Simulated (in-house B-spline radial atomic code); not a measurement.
Orbital energies and mean radii along the 19-electron series, configuration [Ar] 3d1. The effective charge is n√(-2ε), a non-relativistic measure. Computed with a radial B-spline atomic code at the basis-set limit: Dirac-Hartree-Fock, average of the configuration, finite nuclei.

For ions that NIST doesn't list, the configuration is carried over from the isoelectronic series.

```
  ion    Z  energy of 3d3/2 (Eh)  mean radius of 3d3/2 (bohr)  energy of 3p3/2 (Eh)  mean radius of 3p3/2 (bohr)  energy of 2s1/2 (Eh)  mean radius of 2s1/2 (bohr)  energy of 3p1/2 (Eh)  mean radius of 3p1/2 (bohr)  effective charge of 3d3/2
Db86+  105               -467.32                      0.10499               -482.56                      0.12402              -1472.41                     0.045144                -558.1                      0.10565                     91.715
Sg87+  106               -478.14                      0.10373               -493.59                      0.12258               -1512.7                     0.044384               -573.18                      0.10395                     92.772
Bh88+  107                     ?                            ?                     ?                            ?                     ?                            ?                     ?                            ?                          ?
Hs89+  108               -500.21                       0.1013               -516.06                      0.11981              -1596.38                      0.04289               -604.41                      0.10062                     94.888
Mt90+  109                     ?                            ?                     ?                            ?                     ?                            ?                     ?                            ?                          ?
Ds91+  110               -522.83                      0.09896                -539.1                      0.11713              -1684.26                     0.041435               -637.12                     0.097367                      97.01
Rg92+  111               -534.35                     0.097823               -550.82                      0.11583              -1730.02                     0.040718               -654.07                     0.095769                     98.073
Cn93+  112                  -546                     0.096707               -562.69                      0.11456              -1776.95                      0.04001               -671.43                     0.094188                     99.137
```

Task: Fill in the row of Bh88+.

Result: energy of 3d3/2 (Eh): -489.11; mean radius of 3d3/2 (bohr): 0.1025; energy of 3p3/2 (Eh): -504.76; mean radius of 3p3/2 (bohr): 0.12118; energy of 2s1/2 (Eh): -1554; mean radius of 2s1/2 (bohr): 0.043632; energy of 3p1/2 (Eh): -588.62; mean radius of 3p1/2 (bohr): 0.10228; effective charge of 3d3/2: 93.829.

Task: Fill in the row of Mt90+.

Result: energy of 3d3/2 (Eh): -511.45; mean radius of 3d3/2 (bohr): 0.10012; energy of 3p3/2 (Eh): -527.51; mean radius of 3p3/2 (bohr): 0.11846; energy of 2s1/2 (Eh): -1639.74; mean radius of 2s1/2 (bohr): 0.042159; energy of 3p1/2 (Eh): -620.57; mean radius of 3p1/2 (bohr): 0.098983; effective charge of 3d3/2: 95.949.

Task: How does the screening of 3d3/2 change?

Result: Z less the effective charge goes from 13.28 at Z = 105 to 12.86 at Z = 112.

Cost: 8 timed runs behind this needed 0.34 to 0.74 s of wall time each (median 0.45 s), on one thread (processor not recorded).
